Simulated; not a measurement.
Results of a calculation; reference values are marked as such.
Species: the mendelevium ion Md79+. Configuration: [Ar] 3d4 (the NIST ground configuration). Code: a radial shooting solver on a logarithmic mesh with Libxc functionals. Model: scalar-relativistic Kohn-Sham, PBEsol, spin-polarised, spherical densities, finite nucleus; open shells are filled with parallel spins first (spin-orbit coupling, left out, can overturn this in heavy ions); Fermi nuclear charge, rms radius 5.89 fm (estimated from 0.836 A^(1/3) + 0.57 fm).

Local quantities along the radius. ELF = 1/(1 + alpha^2) is the electron localisation function; alpha = (tau - tau_W)/tau_unif compares the Pauli kinetic energy density with that of the uniform gas (summed over spins); -r V(r) is the screened charge that the Kohn-Sham potential of spin up presents (atomic units). tau is taken from the large components.

r (bohr)     ELF    alpha  -r V(r)
0.0007009  1.000  0.01567    100.7
0.0008839  1.000  0.01769    100.6
0.001115   1.000  0.02036    100.5
0.001406   0.999  0.02401    100.3
0.001773   0.999  0.02913    100.1
0.002236   0.999  0.03660    99.86
0.00282    0.998  0.04796    99.56
0.003556   0.996  0.06614    99.19
0.004485   0.991  0.09689    98.74
0.005656   0.977   0.1521    98.20
0.007132   0.938   0.2569    97.56
0.008995   0.825   0.4601    96.79
0.01134    0.597   0.8221    95.89
0.01431    0.384    1.267    94.85
0.01804    0.345    1.378    93.66
0.02275    0.490    1.020    92.34
0.02869    0.697   0.6595    90.88
0.03618    0.792   0.5120    89.31
0.04563    0.733   0.6037    87.67
0.05755    0.446    1.114    86.00
0.07258    0.267    1.657    84.39
0.09153    0.497    1.006    82.95
0.1154     0.773   0.5412    81.69
0.1456     0.816   0.4747    80.70
0.1836     0.683   0.6816    80.02
0.2315     0.287    1.574    79.58
0.292      0.026    6.162    79.44
0.3682     0.000    45.24    79.21
0.4643     0.000    715.9    79.06

On this mesh the ELF has minima near r = 0.016, 0.073 bohr, which separate the shells, and maxima near 0.036 (0.79), 0.13 (0.82).

The calculation behind this took 0.36 s (wall time) on one thread of Intel Xeon Platinum 8259CL. The host was shared with other jobs.
